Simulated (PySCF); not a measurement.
A species of formula C2H5BrOSi has this rotational fingerprint, computed with PBE0-D3(BJ)/def2-SVP geometry optimisation, gas phase (PySCF 2.14.0):

| Property | Result |
| --- | --- |
| Rotational constants | A = 8689, B = 865.0, C = 798.1 MHz |
| Dipole components | \|μa\| = 0.82 D, \|μb\| = 1.22 D, \|μc\| = 0.00 D |
| Inertial defect | -9.18 u·Å² |
| κ | -0.98 |

Problem. Which structure is it? (One computed conformer of each.)
A. `[O:1]=[CH:2][CH2:3][SiH2:4][Br:5]` with O1–C2–C3–Si4 -1°, C2–C3–Si4–Br5 179°
B. `[CH2:1]=[CH:2][O:3][SiH2:4][Br:5]` with C1–C2–O3–Si4 13°, C2–O3–Si4–Br5 -71°
C. `[CH3:1][C:2](=[O:3])[SiH2:4][Br:5]` with C1–C2–Si4–Br5 -1°
D. `[SiH3:1][O:2]/[CH:3]=[CH:4]\[Br:5]` with Si1–O2–C3–C4 16°
E. `[O:1]=[CH:2][SiH2:3][CH2:4][Br:5]` with O1–C2–Si3–C4 -1°, C2–Si3–C4–Br5 180°

Solution. E. It is O=C[SiH2]CBr, a near-prolate asymmetric top, point group Cs. The candidates at the same level (rigid rotor, commonest isotopes):

```
        SMILES  A (MHz)  B (MHz)  C (MHz)  μa (D)  μb (D)  μc (D)  Δ (u·Å²)  point group                        rotor
CC(=O)[SiH2]Br     5603     1176    989.8    0.49    1.02    0.03     -9.19            –  near-prolate asymmetric top
[SiH3]O/C=C\Br     4373     1493     1130    0.30    0.53    0.23     -6.93            –               asymmetric top
  C=CO[SiH2]Br     4763     1354     1133    0.88    0.46    0.66    -33.30           C1               asymmetric top
  O=C[SiH2]CBr     8689    865.0    798.1    0.82    1.22    0.00     -9.18           Cs  near-prolate asymmetric top
  O=CC[SiH2]Br    10843    895.1    839.5    0.82    2.17    0.04     -9.21            –  near-prolate asymmetric top
```

`CC(=O)[SiH2]Br` has B 36 % too high; `O=CC[SiH2]Br` has A 25 % too high; `[SiH3]O/C=C\Br` has B 73 % too high; `C=CO[SiH2]Br` has B 57 % too high. In the right answer the mirror of this Cs structure is the ab plane, so μc vanishes by symmetry (the 0.01 D computed is a residue). No structure here is proved a minimum.

Cost: 5 timed runs behind this (PBE0-D3(BJ)/def2-SVP geometry optimisation; inputs of 10 atoms) took 37 s to 2.3 min of wall time each (median 50 s), on one thread of various Arm Neoverse and Intel Xeon processors (where recorded). Some hosts were shared with other jobs, which can slow a run.
